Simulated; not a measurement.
C2H10N2Si2⁺, that is cyclo-(H2SiNMe)2 with one electron fewer. Total charge 1; doublet. Geometry r2SCAN-D4/def2-SVP; atoms count from 1.

Cartesian coordinates in Å:
```
Si 0.5281 1.1844 -0.3669
H 1.9430 1.3343 -0.7889
H -0.2127 2.4692 -0.3955
N 0.2920 0.2199 1.1267
C 0.6902 0.4683 2.4851
Si -0.5427 -1.1731 0.3691
H -1.9512 -1.3570 0.7965
H 0.2272 -2.4418 0.3851
N -0.3345 -0.1945 -1.1195
C -0.7057 -0.4590 -2.4824
H 0.1194 -0.1455 3.1970
H 0.5823 1.5351 2.7444
H 1.7653 0.2213 2.6174
H -1.7265 -0.8766 -2.5413
H -0.6408 0.4423 -3.1079
H -0.0334 -1.2274 -2.9190
```

Q: Estimate the Mulliken populations from the PBE0/def2-TZVP orbitals of the program.

A: 
```tsv
atom	charge (e)	spin (α − β)
Si1	0.33	-0.04
H2	0.05	-0.01
H3	0.06	-0.01
N4	-0.16	0.50
C5	-0.34	-0.02
Si6	0.33	-0.04
H7	0.06	-0.01
H8	0.05	-0.01
N9	-0.16	0.50
C10	-0.34	-0.02
H11	0.18	0.01
H12	0.18	0.02
H13	0.20	0.06
H14	0.19	0.03
H15	0.17	0.00
H16	0.20	0.05
```
Mulliken values depend strongly on the basis.

Q: Where does the spin sit?

A: Summed by element: Si -0.08, H 0.13, N 1.00, C -0.05, of 1 unpaired in all. Largest on single atoms: N9 0.50, N4 0.50, H13 0.06.

Q: And the Mayer bond orders between heavy atoms (over 0.3)?

A: Si1–N4 1.00 (1.79 Å); Si1–N9 1.01 (1.79 Å); N4–C5 0.96 (1.44 Å); N4–Si6 1.01 (1.79 Å); Si6–N9 1.00 (1.79 Å); N9–C10 0.96 (1.44 Å).
